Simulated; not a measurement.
Species: Rf5+. Configuration: [Rn] 5f13 (the NIST ground configuration).

Method: Dirac Kohn-Sham, PBE, spin-unpolarised, spherical densities, point nucleus; open shells fill j = l - 1/2 first; computed with a radial shooting solver on a logarithmic mesh with Libxc functionals.

Energy parts (eV):
| part | energy |
|---|---|
| total | -1055089.72 |
| kinetic | 1416031.34 |
| electron-nucleus | -2833929.94 |
| Hartree | 379269.47 |
| exchange-correlation | -16460.59 |

Orbitals (lengths in bohr, moments of r in powers of bohr; r(max) is where P^2 peaks):
| orbital | occ. | eigenvalue (eV) | <r> | r(max) |
|---|---|---|---|---|
| 1s1/2 | 2 | -157844.3 | 0.01119 | 0.006307 |
| 2s1/2 | 2 | -31013.40 | 0.04609 | 0.03963 |
| 2p1/2 | 2 | -29989.83 | 0.03659 | 0.02710 |
| 2p3/2 | 4 | -22779.39 | 0.04864 | 0.03777 |
| 3s1/2 | 2 | -8164.917 | 0.1211 | 0.1130 |
| 3p1/2 | 2 | -7706.146 | 0.1129 | 0.1038 |
| 3p3/2 | 4 | -5991.816 | 0.1344 | 0.1247 |
| 3d3/2 | 4 | -5314.902 | 0.1151 | 0.09488 |
| 3d5/2 | 6 | -4997.545 | 0.1211 | 0.1002 |
| 4s1/2 | 2 | -2267.878 | 0.2607 | 0.2504 |
| 4p1/2 | 2 | -2055.299 | 0.2574 | 0.2456 |
| 4p3/2 | 4 | -1581.724 | 0.2977 | 0.2846 |
| 4d3/2 | 4 | -1260.212 | 0.2904 | 0.2708 |
| 4d5/2 | 6 | -1178.558 | 0.3016 | 0.2813 |
| 4f5/2 | 6 | -755.0589 | 0.2826 | 0.2329 |
| 4f7/2 | 8 | -731.8565 | 0.2879 | 0.2374 |
| 5s1/2 | 2 | -582.1279 | 0.5247 | 0.5054 |
| 5p1/2 | 2 | -492.7931 | 0.5387 | 0.5144 |
| 5p3/2 | 4 | -365.7438 | 0.6217 | 0.5904 |
| 5d3/2 | 4 | -238.4169 | 0.6716 | 0.6193 |
| 5d5/2 | 6 | -219.8604 | 0.6988 | 0.6423 |
| 5f5/2 | 6 | -76.4690 | 0.8968 | 0.7310 |
| 5f7/2 | 7 | -73.3262 | 0.9201 | 0.7460 |
| 6s1/2 | 2 | -133.5706 | 1.123 | 1.040 |
| 6p1/2 | 2 | -105.1362 | 1.224 | 1.113 |
| 6p3/2 | 4 | -82.5111 | 1.448 | 1.312 |

The highest occupied level is 5f7/2 at -73.326 eV. The density falls to 0.001 e/bohr^3 at r = 2.95 bohr.

The run behind this took 0.2 s of wall time on one thread (processor not recorded).
